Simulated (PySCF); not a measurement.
Intended: C$_{3}$H$_{12}$Si$_{3}$ (SMILES C1[SiH2]C[SiH2]C[SiH2]1), singlet, at a GFN2-xTB geometry, CASSCF(4,5)/STO-3G (PySCF).

Input for PySCF:
```python
from pyscf import gto, scf, mcscf
import numpy

mol = gto.M(
    atom='''
C    -0.71355219    1.30209252   -1.06018932
Si    1.08209944    1.43337957   -0.45408683
C     1.78237978   -0.31769473   -0.22537842
Si    0.74219909   -1.43676961    0.90362860
C    -1.04250276   -1.47559575    0.25378775
Si   -1.83681496    0.23693550    0.04102935
H    -0.71710388    0.89263310   -2.07058328
H    -1.13708847    2.30172889   -1.14149780
H     1.89135405    2.17199000   -1.44048109
H     1.12966495    2.16356711    0.82048708
H     1.87767726   -0.79130440   -1.20271043
H     2.79321145   -0.24892144    0.17306415
H     1.30249690   -2.80037276    0.91168015
H     0.76433671   -0.92129750    2.27977299
H    -1.65508112   -2.07224770    0.92759865
H    -1.05908225   -1.99506306   -0.70456730
H    -2.00761300    0.87761724    1.35264283
H    -3.16549156    0.09922180   -0.58272175
''',
    basis='sto-3g',
    verbose=4,
)

mf = scf.RHF(mol)
mf.kernel()
mc = mcscf.CASSCF(mf, 4, 5)
mc.fix_spin_(ss=0.0)
mc.kernel()
occ = numpy.linalg.eigvalsh(mc.fcisolver.make_rdm1(mc.ci, mc.ncas, mc.nelecas))[::-1]
ss = mc.fcisolver.spin_square(mc.ci, mc.ncas, mc.nelecas)[0]
print('natural occupations', occ.round(4), ' <S^2>', round(ss, 4))
```

What the program printed (banner, timings and long lists left out):

```
number of NR cGTOs = 54
basis = sto-3g
ecp = {}

******** <class 'pyscf.scf.hf.RHF'> ********
method = RHF
initial guess = minao
damping factor = 0
level_shift factor = 0
DIIS = <class 'pyscf.scf.diis.CDIIS'>
diis_start_cycle = 1
diis_space = 8
diis_damp = 0
SCF conv_tol = 1e-09
SCF conv_tol_grad = None
SCF max_cycles = 50
direct_scf = True
direct_scf_tol = 1e-13
Set gradient conv threshold to 3.16228e-05
Initial guess from minao.
init E= -976.057202880954
  HOMO = -0.305058820972863  LUMO = 0.269282158343933  gap/eV = 15.62861
cycle= 1 E= -976.086412758312  delta_E= -0.0292  |g|= 0.277  |ddm|= 4.72
  HOMO = -0.30898837379522  LUMO = 0.484652337627933  gap/eV = 21.59606
cycle= 2 E= -976.118639399892  delta_E= -0.0322  |g|= 0.0739  |ddm|= 0.545
  HOMO = -0.33366877687462  LUMO = 0.474568168794484  gap/eV = 21.99325
cycle= 3 E= -976.120931950454  delta_E= -0.00229  |g|= 0.0216  |ddm|= 0.14
  HOMO = -0.330547658078853  LUMO = 0.479095514787358  gap/eV = 22.03151
cycle= 4 E= -976.121127696577  delta_E= -0.000196  |g|= 0.000982  |ddm|= 0.0453
  HOMO = -0.33042645273027  LUMO = 0.479195345891635  gap/eV = 22.03093
cycle= 5 E= -976.12112826348  delta_E= -5.67e-07  |g|= 0.000154  |ddm|= 0.00231
  HOMO = -0.330467947040707  LUMO = 0.479185387451015  gap/eV = 22.03179
cycle= 6 E= -976.121128278719  delta_E= -1.52e-08  |g|= 3.13e-05  |ddm|= 0.000389
  HOMO = -0.33046427426769  LUMO = 0.47919324289649  gap/eV = 22.03190
cycle= 7 E= -976.121128279467  delta_E= -7.48e-10  |g|= 5.61e-06  |ddm|= 9.11e-05
  HOMO = -0.330464926092351  LUMO = 0.479192556612463  gap/eV = 22.03190
Extra cycle  E= -976.121128279489  delta_E= -2.18e-11  |g|= 2e-06  |ddm|= 1.12e-05
converged SCF energy = -976.121128279489
Traceback (most recent call last):
  File "input.py", line 33, in <module>
  File "site-packages/pyscf/mcscf/mc1step.py", line 870, in kernel
  File "site-packages/pyscf/mcscf/casci.py", line 875, in check_sanity
  File "site-packages/pyscf/mcscf/casci.py", line 825, in ncore
AssertionError
```

### Question
Diagnose this run.

### Answer
The numbers of orbitals and electrons are swapped; PySCF takes orbitals first. The run stops with an error: `AssertionError`. Mend: CASSCF(mf, 5, 4).
```diff
 mf.kernel()
-mc = mcscf.CASSCF(mf, 4, 5)
+mc = mcscf.CASSCF(mf, 5, 4)
 mc.fix_spin_(ss=0.0)
```
The mended run converges to -976.14787 Eh.
